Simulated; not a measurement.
C$_{3}$H$_{8}$O$_{2}$, charge -1, doublet, at the geometry of the source list (a state made from the parent by changing its charge; the spin is typed, not shown lowest) (a gas-phase anion, which may not be bound at this level); CCSD(T)/STO-3G.

Input for the program:
Input:
```yaml
crystal:
  periodic: [false, false, false]
  atoms:
    - {symbol: C, position_ang: [1.49740000, 0.21070000, 0.26420000]}
    - {symbol: C, position_ang: [0.09340000, 0.38200000, -0.30340000]}
    - {symbol: O, position_ang: [-0.62200000, 1.41610000, 0.34790000]}
    - {symbol: C, position_ang: [-0.71930000, -0.91880000, -0.22110000]}
    - {symbol: O, position_ang: [-2.00020000, -0.74760000, -0.76880000]}
    - {symbol: H, position_ang: [2.03680000, 1.15230000, 0.20750000]}
    - {symbol: H, position_ang: [1.44840000, -0.10470000, 1.30570000]}
    - {symbol: H, position_ang: [2.04010000, -0.54110000, -0.30040000]}
    - {symbol: H, position_ang: [0.14120000, 0.70250000, -1.34960000]}
    - {symbol: H, position_ang: [-0.59560000, 1.25210000, 1.29830000]}
    - {symbol: H, position_ang: [-0.23270000, -1.71600000, -0.78560000]}
    - {symbol: H, position_ang: [-0.79530000, -1.23070000, 0.83530000]}
    - {symbol: H, position_ang: [-2.29210000, 0.14330000, -0.52990000]}
basis:
  gaussian:
    orbitals: STO-3G
total_charge: -1
magnetization: {spin_polarized: true, initial_magnetization: 1}
correlation: {method: ccsd_t}
```

Q: Predict the main parts of the log of this run.

A: 
```
Functional definition: HF
480 factors; integrals over basis functions are off by at most 3.9e-5 eV
mean field evaluation 1: about -7180.5826 eV, gradient 2.1e1 eV
mean field evaluation 2: about -7181.0591 eV, gradient 2.1e1 eV
mean field evaluation 4: about -7184.6095 eV, gradient 2.3e0 eV
mean field evaluation 8: about -7184.9061 eV, gradient 3.6e-1 eV
mean field evaluation 16: about -7184.9183 eV, gradient 3.9e-6 eV
mean field evaluation 32: about -7183.3971 eV, gradient 2.7e0 eV
mean field evaluation 64: about -7183.9432 eV, gradient 2.6e0 eV
mean field -7184.91833992 eV, -264.0408788796 hartree, gradient 3.9e-6 eV, S^2 0.762783; 2 other end points of the search recorded, 0 dependent functions left out
5 core orbitals not correlated
reference -7184.91833992 eV, -264.0408788796 hartree; 17, 16 occupied and 11, 12 virtual orbitals, 480 factors
second order -5.89806373 eV of doubles, -0.00000000 eV of singles
cycle   1  -7.13020448 eV  change    -1.2e0 eV  update   9.6e-2
cycle   2  -7.74813460 eV  change   -6.2e-1 eV  update   4.2e-2
cycle   3  -7.83710107 eV  change   -8.9e-2 eV  update   2.2e-2
cycle   4  -7.84264492 eV  change   -5.5e-3 eV  update   1.5e-2
cycle   5  -7.84117862 eV  change    1.5e-3 eV  update   1.0e-2
cycle   6  -7.84626675 eV  change   -5.1e-3 eV  update   7.3e-3
cycle   7  -7.85114853 eV  change   -4.9e-3 eV  update   5.0e-3
cycle   8  -7.85565721 eV  change   -4.5e-3 eV  update   2.7e-3
cycle   9  -7.85809268 eV  change   -2.4e-3 eV  update   1.6e-3
cycle  10  -7.85784863 eV  change    2.4e-4 eV  update   9.2e-4
cycle  11  -7.85792264 eV  change   -7.4e-5 eV  update   5.3e-4
cycle  12  -7.85787129 eV  change    5.1e-5 eV  update   2.1e-4
cycle  13  -7.85799065 eV  change   -1.2e-4 eV  update   1.1e-4
cycle  14  -7.85794671 eV  change    4.4e-5 eV  update   6.3e-5
cycle  15  -7.85787972 eV  change    6.7e-5 eV  update   4.2e-5
cycle  16  -7.85784834 eV  change    3.1e-5 eV  update   2.8e-5
perturbative correction -0.12126648 eV, -0.0044564608 hartree
Total energy: -7192.89745474 eV, -264.3341059408 hartree
```
